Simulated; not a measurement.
Relaxation of C$_{5}$H$_{9}$NS (16 atoms, charge 0, multiplicity 1), to a largest force component of 0.02 eV/Å in at most 40 steps.

These are results of RKS LDA/STO-3G, not measurements.

```xyz
16
Properties=species:S:1:pos:R:3
C -2.412 1.549 0.624
C -1.611 0.780 0.379
N -0.594 -0.207 0.075
C -1.012 -1.538 -0.166
C 0.592 -0.145 0.966
S 2.123 -0.609 0.138
C 2.165 0.646 -1.147
H -3.179 2.332 0.805
H -0.300 -2.200 -0.492
H -1.504 -1.981 0.776
H -1.882 -1.515 -0.903
H 0.462 -0.782 1.869
H 0.686 0.906 1.350
H 2.063 1.654 -0.691
H 1.303 0.488 -1.839
H 3.076 0.598 -1.699
```

Problem. Where does it end, and by what steps?

Solution. It converged. Limits of this set-up: minimal basis. After 10 steps the energy has fallen by 1.101 eV; H16 moved furthest, 0.75 Å. The start is strongly strained (largest force component 10 eV/Å).

```json
{"step": "0", "energy less start (eV)": "0.0000", "largest force component (eV/Å)": "10.101", "accepted": "yes"}
{"step": "1", "energy less start (eV)": "-0.9652", "largest force component (eV/Å)": "1.462", "accepted": "yes"}
{"step": "2", "energy less start (eV)": "-1.0528", "largest force component (eV/Å)": "0.712", "accepted": "yes"}
{"step": "3", "energy less start (eV)": "-1.0596", "largest force component (eV/Å)": "0.203", "accepted": "yes"}
{"step": "4", "energy less start (eV)": "-1.0844", "largest force component (eV/Å)": "0.095", "accepted": "yes"}
{"step": "5", "energy less start (eV)": "-1.0888", "largest force component (eV/Å)": "0.144", "accepted": "yes"}
{"step": "6", "energy less start (eV)": "-1.0945", "largest force component (eV/Å)": "0.175", "accepted": "yes"}
{"step": "7", "energy less start (eV)": "-1.0980", "largest force component (eV/Å)": "0.093", "accepted": "yes"}
{"step": "8", "energy less start (eV)": "-1.1003", "largest force component (eV/Å)": "0.029", "accepted": "yes"}
{"step": "9", "energy less start (eV)": "-1.1009", "largest force component (eV/Å)": "0.043", "accepted": "yes"}
{"step": "10", "energy less start (eV)": "-1.1011", "largest force component (eV/Å)": "0.019", "accepted": "yes"}
```

```xyz
16
Properties=species:S:1:pos:R:3
C -2.526 1.562 0.643
C -1.634 0.759 0.458
N -0.593 -0.100 0.190
C -0.914 -1.471 -0.280
C 0.602 -0.032 1.095
S 2.070 -0.687 0.259
C 2.023 0.495 -1.112
H -3.319 2.276 0.808
H 0.073 -1.925 -0.513
H -1.432 -2.081 0.489
H -1.540 -1.416 -1.189
H 0.452 -0.636 2.018
H 0.709 1.034 1.381
H 2.444 1.478 -0.836
H 0.967 0.630 -1.410
H 2.595 0.091 -1.960
```

Whether the end is a true minimum wasn't checked by a vibrational analysis.

Run time: 31 s on 1 CPU thread of a shared host.
